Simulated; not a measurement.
Computed with an electronic-structure code on PBE0-D4/def2-TZVP structures; ΔE is electronic, products minus reactants. CCSD(T)/CBS is the MP2 limit (def2-TZVPP, def2-QZVPP) plus CCSD(T) − MP2 in def2-TZVPP, frozen cores. This one scheme is used for every species. DFT in def2-TZVPP. HSE06 is defined as in plane-wave codes. Each species was taken in one conformer, which may not be the lowest.

Consider the substitution at a C–O bond: `CCCOC(=O)OC` + H–F → `CCCF` + `COC(=O)O`.

```json
{"level": "PBE0", "ΔE (kcal/mol)": "-0.8"}
{"level": "HSE06", "ΔE (kcal/mol)": "-0.8"}
```

(1) What does CCSD(T)/CBS give? (Estimate.)

Largest T1 diagnostic among the species: 0.014.

Answers

(1) Computed: +2.5 kcal/mol. The listed levels differ from it by -3.3, -3.3 kcal/mol.

In def2-TZVPP, CCSD(T) changes the Hartree–Fock value by +4.3 kcal/mol (the triples alone add +0.6 kcal/mol) and MP2 changes it by +5.5 kcal/mol. The D4 term adds +1.9 kcal/mol with B3LYP and +1.1 kcal/mol with PBE0; it sums over pairs of atoms, weighted by their polarisabilities, and B3LYP, whose exchange is more repulsive, gets the larger term. From BLYP to BHLYP (50 % exact exchange), in def2-TZVPP and without D4, ΔE moves by +1.4 kcal/mol.

B3LYP here is the variant with VWN-RPA as its local correlation; programs differ in this.

CCSD(T)/CBS has its own doubt, a few kJ/mol and more with outer-core shells, so smaller differences from it don't rank the levels.

Wall-clock times of runs on species here (2 to 11 atoms): CCSD(T)/def2-QZVPP single point, 0.75 s on 2 threads; PBE0-D4/def2-TZVP vibrational analysis (3 runs), 1.2 to 71 s each on 2 to 4 threads. They ran on AMD EPYC 9R14 or Intel Xeon Platinum 8175M (where recorded). Some hosts were shared, so the times are rough. The program was a development build.
